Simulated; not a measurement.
Results of a calculation; reference values are marked as such.
Th II, 89 electrons, occupied as [Rn] 5f1 6d2 (not the ground configuration). Code: a radial shooting solver on a logarithmic mesh with Libxc functionals. Model: scalar-relativistic Kohn-Sham, r2SCAN, spin-unpolarised, spherical densities, finite nucleus; meta-GGA in the generalised Kohn-Sham scheme; Fermi nuclear charge, rms radius 5.7848 fm.

Radial electron density D(r) = 4 pi r^2 rho(r):

r (bohr),D(r) (e/bohr)
0.002278,54.02
0.002673,63.96
0.003112,74.24
0.003652,85.61
0.004285,97.07
0.004989,107.4
0.005854,117.0
0.006815,123.9
0.007998,128.3
0.009386,129.0
0.01093,126.6
0.01282,121.7
0.01493,116.6
0.01752,113.7
0.02056,116.1
0.02393,124.9
0.02808,140.4
0.03269,157.5
0.03837,171.7
0.04466,175.7
0.05241,167.7
0.06151,152.1
0.07161,140.3
0.08403,140.7
0.09783,153.4
0.1148,167.0
0.1347,163.8
0.1568,141.4
0.184,112.7
0.2143,100.7
0.2514,108.8
0.2927,119.4
0.3435,112.7
0.4031,86.49
0.4693,59.45
0.5507,42.83
0.6411,37.64
0.7523,34.13
0.8829,27.24
1.028,19.40
1.206,13.29
1.404,10.20
1.648,8.283
1.934,6.379
2.251,4.427
2.642,2.647
3.075,1.485
3.609,0.7781
4.201,0.4183
4.93,0.2081
5.786,0.09144
6.736,0.03491
7.904,0.009914
9.202,0.002282
10.8,0.0003499

D(r) has 4 maxima, at r = 0.00895, 0.0436, 0.121, 0.302 bohr, and minima at 0.0179, 0.0770, 0.216 bohr, inside which lie 1.85, 10.84, 30.07 electrons.

The run behind this took 0.21 s on one thread (processor not recorded).
